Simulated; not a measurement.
Isoelectronic series with 2 electrons, each ion in its NIST ground configuration. All-electron calculation, scalar-relativistic Kohn-Sham, LDA (Slater exchange, Perdew-Wang correlation), spin-polarised, spherical densities, finite nucleus; Fermi nuclear charge, rms radius of each element as measured or else 0.836 A^(1/3) + 0.57 fm. Program: a radial shooting solver on a logarithmic mesh with Libxc functionals. Total energies (hartree) and orbital eigenvalues (eV):

| ion | configuration | E (hartree) | 1s |
|---|---|---|---|
| He | [He] | -2.83459 | -15.5179 |
| Ne8+ | [He] | -93.33237 | -1130.070 |
| Ar16+ | [He] | -312.86616 | -3999.076 |
| Fe24+ | [He] | -663.79841 | -8653.838 |
| Se32+ | [He] | -1149.94928 | -15145.32 |
| Mo40+ | [He] | -1776.84262 | -23547.51 |
| Sn48+ | [He] | -2552.03700 | -33961.87 |
| Ce56+ | [He] | -3485.6198 | -46523.94 |
| Dy64+ | [He] | -4590.8974 | -61412.63 |
| W72+ | [He] | -5885.6407 | -78866.85 |
| Pb80+ | [He] | -7393.5642 | -99205.37 |
| Th88+ | [He] | -9146.5929 | -122857.1 |
| Cf96+ | [He] | -11190.7624 | -150440.1 |

Time and hardware: 13 timed runs behind this needed 0.02 to 0.04 s of wall time each (median 0.03 s), on one thread (processor not recorded).
